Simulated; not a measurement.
Starting geometry of a relaxation: SiH5, start shape: pentagonal planar.

```xyz
6

Si     0.0000     0.0000     0.0000
H      1.4118     0.0000     0.0000
H      0.4363     1.3427     0.0000
H     -1.1422     0.8298     0.0000
H     -1.1422    -0.8298     0.0000
H      0.4363    -1.3427     0.0000
```
Charge 0, spin multiplicity 2.

Level of theory: frozen-core CCSD(T)/def2-TZVP, unrestricted as run.

After 5 energy evaluations the energy has fallen by 128.1 kJ/mol and the intended bonds are there, in a shape that is pentagonal planar. The end point (D5h): saddle of order 5, 1975i, 1975i, 679i, 679i, 493i cm⁻¹. The lowest imaginary mode moves mainly H4, H5, H6, H3. The symmetry of the start probably held the run here.
Followed downhill from there, the structure relaxes by a further 552.8 kJ/mol and now it ends as separated H4Si + H (closest contact H2···H3 4.1 Å), SMILES [H].[SiH4]. No longer counted as bonds: Si1–H2 (1.60 → 4.81 Å). The end point (C2v): very flat minimum (lowest mode 15 cm⁻¹; its symmetry is not resolved).

Final geometry:
```xyz
6

Si    -0.8014     0.0000     0.0000
H      4.0075     0.0000     0.0000
H      0.0534     1.0391    -0.6180
H     -1.6564     0.6180     1.0390
H     -1.6564    -0.6180    -1.0390
H      0.0534    -1.0391     0.6180
```

At the end point <S²> of the reference = 0.75. At the D5h saddle: <S²> of the reference determinant is 1.88 against 0.75 for a pure state, so the energy is that of a mixture of spin states. At the end point: Which piece holds the spin is not read from the run. At the end point: Distances between the pieces and their soft modes are only loosely converged. Bonds are judged by distance (1.2 times the sum of covalent radii, 1.32 for bridging hydrogen, 1.5 where pieces are held stiffly; atoms across a flat four-ring of two O, N, S or halogen bridges, and doubly bridged s-block atoms, are not joined).
